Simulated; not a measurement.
cis-[Ti(NCS)2(en)2]+ (C₆H₁₆N₆S₂Ti⁺). The state is a doublet with charge 1. Geometry r2SCAN-D4/def2-SVP; atoms count from 1.

Cartesian coordinates in Å:
```
C 1.945 -2.912 -0.544
C 1.040 -0.137 3.385
C -1.831 -1.596 -1.456
C -2.593 -1.326 -0.173
C 1.641 2.298 -0.733
C 0.755 2.695 0.432
N 1.245 -1.978 -0.217
N 0.829 -0.141 2.192
N -0.825 -0.523 -1.652
N -1.620 -1.203 0.933
N 1.957 0.859 -0.612
N -0.438 1.814 0.450
S 2.842 -4.136 -0.981
S 1.317 -0.113 4.939
Ti 0.333 -0.340 0.317
H -1.278 0.302 -2.055
H -0.140 -0.832 -2.347
H -2.524 -1.683 -2.309
H -1.281 -2.547 -1.373
H -3.144 -0.373 -0.249
H -3.340 -2.116 0.008
H -1.299 -2.135 1.224
H -2.051 -0.802 1.770
H 2.687 0.717 0.097
H 2.357 0.488 -1.478
H 2.546 2.928 -0.764
H 1.109 2.451 -1.688
H 1.291 2.538 1.382
H 0.487 3.763 0.370
H -1.124 2.152 -0.231
H -0.893 1.888 1.363
```

Single mean-field runs in def2-TZVP are fitted with def2-universal-jkfit. Another isomer (doublet) lies 0.51 eV lower at PBE0-D4/def2-TZVP; other spin states weren't run for this one.

(1) Estimate the Mulliken populations of the heavy atoms from the PBE0/def2-TZVP orbitals of the program.

(2) Where does the spin sit?

(3) And the Mayer bond orders between heavy atoms (over 0.3)?

Results:

(1) 
```
atom  charge (e)  spin (α − β)  d electrons
  C1        0.04          0.03            –
  C2        0.04          0.03            –
  C3       -0.18          0.01            –
  C4       -0.18          0.00            –
  C5       -0.18          0.00            –
  C6       -0.18          0.01            –
  N7       -0.30         -0.06            –
  N8       -0.30         -0.06            –
  N9       -0.47         -0.02            –
 N10       -0.43         -0.02            –
 N11       -0.43         -0.02            –
 N12       -0.47         -0.02            –
 S13       -0.12          0.03            –
 S14       -0.12          0.03            –
Ti15        0.66          1.06         2.41
```
Mulliken values depend strongly on the basis.

(2) Summed by element: C 0.08, N -0.20, S 0.05, Ti 1.06, H 0.01, of 1 unpaired in all. Largest on single atoms: Ti15 1.06, N7 -0.06, N8 -0.06.

(3) N7–Ti15 0.87 (1.95 Å); N8–Ti15 0.87 (1.95 Å); N9–Ti15 0.37 (2.29 Å); N10–Ti15 0.47 (2.22 Å); N11–Ti15 0.47 (2.22 Å); N12–Ti15 0.37 (2.29 Å); C1–N7 2.11 (1.21 Å); C1–S13 2.09 (1.58 Å); C2–N8 2.11 (1.21 Å); C2–S14 2.09 (1.58 Å); C3–C4 1.00 (1.52 Å); C3–N9 0.93 (1.48 Å); C4–N10 0.96 (1.48 Å); C5–C6 1.00 (1.52 Å); C5–N11 0.96 (1.48 Å); C6–N12 0.93 (1.48 Å).
